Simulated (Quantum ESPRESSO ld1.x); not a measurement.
The numbers below are computed, except where a source is named.
Q: The aim is neutral francium in [Rn] 7s1. This ld1.x (Quantum ESPRESSO 7.5) run was made with `OMP_NUM_THREADS=1 ld1.x < ld1.in > ld1.out`. Can the result be used? Name any fault.

```
 &input
    zed=87.0,
    iswitch=1,
    rel=0,
    lsd=1,
    dft='PZ',
    config='[Rn] 7s1',
    xmin=-1.0,
    prefix='ld1',
    max_out_wfc=37,
    file_charge='ld1.rho',
 /
```

Output (excerpt):

```
     Program LD1 v.7.5 starts

 %%%%%%%%%%%%%%%%%%%%%%%%%%%%%%%%%%%%%%%%%%%%%%%%%%%%%%%%%%%%%%%%%%%%%%%%%%%%%%
     Error in routine ld1_readin (1):
     wrong xmin
 %%%%%%%%%%%%%%%%%%%%%%%%%%%%%%%%%%%%%%%%%%%%%%%%%%%%%%%%%%%%%%%%%%%%%%%%%%%%%%

     stopping ...
```

A: No (refused). The line at issue: xmin=-1.0. The program stops in ld1_readin with "wrong xmin": xmin is refused above -2. The sound input gives -22470.2982 hartree.
